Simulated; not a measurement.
`S=C[SiH2][SeH]` + HBr → `[SeH][SiH2]Br` + `C=S`  (ligand exchange at the Si–C bond)

Calculated with an electronic-structure code (gas phase, PBE0-D4/def2-TZVP geometries, no zero-point term in ΔE). CCSD(T)/CBS adds triple-zeta CCSD(T) − MP2 to the extrapolated MP2 energy (def2 sets, frozen cores). This one scheme is used for every species. DFT in def2-TZVPP. B3LYP here is the variant with VWN-RPA as its local correlation; programs differ in this. For Br, Se outer-core shells are correlated without core-valence functions, which leaves a few kJ/mol of doubt a bond. Scalar relativity is left out up to krypton. One conformer a species, not always the lowest.

```csv
level,ΔE (eV)
r2SCAN-D4,-0.96
B3LYP,-0.97
MP2/CBS(def2),-1.00
CCSD/CBS(def2),-1.00
```

What does CCSD(T)/CBS give? (Best estimate.)

The program gave: -0.97 eV. The listed levels differ from it by 0.01, 0.00, -0.03, -0.03 eV.

Largest T1 diagnostic among the species: 0.016.

The D4 term adds +0.04 eV with B3LYP and +0.02 eV with PBE0; it sums over pairs of atoms, weighted by their polarisabilities, and B3LYP, whose exchange is more repulsive, gets the larger term. In def2-TZVPP, CCSD(T) changes the Hartree–Fock value by +0.16 eV (the triples alone add +0.02 eV) and MP2 changes it by +0.13 eV.

CCSD(T)/CBS has its own doubt, a few kJ/mol and more with outer-core shells, so smaller differences from it don't rank the levels.

Wall-clock times of runs on species here (2 to 8 atoms): PBE0-D4/def2-TZVPP single point (4 runs), 0.5 to 3.9 s each; r2SCAN-D4/def2-TZVPP single point (4 runs), 1.1 to 6 s each; PBE0-D4/def2-TZVP relaxation (4 runs), 2.5 s to 2.6 min each; CCSD(T)/def2-TZVPP single point (4 runs), 0.89 to 98 s each. They ran on 2 to 4 threads of AMD EPYC 7R13 or Arm Neoverse V1. The hosts were shared, and the program was a development build.
